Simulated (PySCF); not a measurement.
**Nuclear quadrupole coupling in `CC1=C[SiH2][C@H]1C[SiH2]Cl`**

Compound: C5H11ClSi2.
SMILES with atom numbers: `[CH3:1][C:2]1=[CH:3][SiH2:4][C@H:5]1[CH2:6][SiH2:7][Cl:8]` (hydrogens: H9, H10, H11 on C1; H12 on C3; H13, H14 on Si4; H15 on C5; H16, H17 on C6; H18, H19 on Si7)

Cartesian coordinates in Å at the GFN2-xTB level; atoms count from 1:
```xyz
19
C5H11ClSi2 angstrom
C     -1.964    1.421    0.821
C     -1.458    0.259    0.049
C     -2.019   -0.433   -0.954
Si    -0.571   -1.612   -1.169
C     -0.112   -0.404    0.271
C      1.080    0.531    0.094
Si     2.751   -0.346    0.276
Cl     4.227    1.000   -0.042
H     -1.338    2.296    0.642
H     -1.928    1.204    1.890
H     -2.988    1.661    0.539
H     -2.992   -0.265   -1.388
H      0.240   -1.486   -2.380
H     -0.735   -3.015   -0.791
H     -0.058   -0.860    1.264
H      1.018    1.338    0.833
H      1.009    1.011   -0.886
H      2.908   -1.417   -0.706
H      2.919   -0.874    1.630
```

Field gradients from the PBE0/pcSseg-1 density (PySCF, non-relativistic), principal values in atomic units, ordered |Vxx| ≤ |Vyy| ≤ |Vzz|:

```
atom      Vxx      Vyy     Vzz
 Cl8  -1.0262  -1.0719  2.0981
```

Q: Find the asymmetry η = (Vxx − Vyy)/Vzz and the couplings χ = eQV/h (234.96 MHz × Q in barn × V in au), with Q(35Cl) = −0.0817 b.

A: 
```tsv
atom	environment	nucleus	η	χzz (MHz)	χxx (MHz)	χyy (MHz)
Cl8	silicon-bound chlorine	35Cl	0.02	-40.28	19.70	20.58
```

The gradient is axial or nearly so (η below 0.05) at Cl8. 

Q: What is Vzz at Cl8 in SI units (1 au = 9.71736 × 10²¹ V/m²)?

A: 2.0981 au = 20.388 × 10²¹ V/m².

Q: And the gradient at the other heavy atoms, for which no coupling is worked out here?

A: 
```tsv
atom	environment	Vzz (au)	η
C1	allylic carbon	0.048	0.67
C2	fully substituted alkene carbon	0.381	0.61
C3	alkene CH carbon	0.280	0.35
Si4	SiH2 silicon	0.354	0.15
C5	sp3 carbon bound to silicon	-0.098	0.71
C6	sp3 carbon bound to silicon	0.057	0.71
Si7	chlorine-bound silicon	0.741	0.03
```

Were the hydrogens deuterons (Q(2H) = 0.00286 b), χzz would run from 107 kHz (H19 and H18) to 228 kHz (H12).

Isolated species at its GFN2-xTB geometry (one conformer only). GFN2-xTB bond lengths can be off by several hundredths of an ångström, more for odd bonds, and the gradients follow them. The small basis limits the accuracy of the gradients.

Timing: the PBE0/pcSseg-1 NMR shielding run behind this (19 atoms in its input) took 2 min of wall time on one thread of Intel Xeon at 2.7 GHz, with a peak memory of 1 GiB. The host was shared with other jobs, which can slow a run.
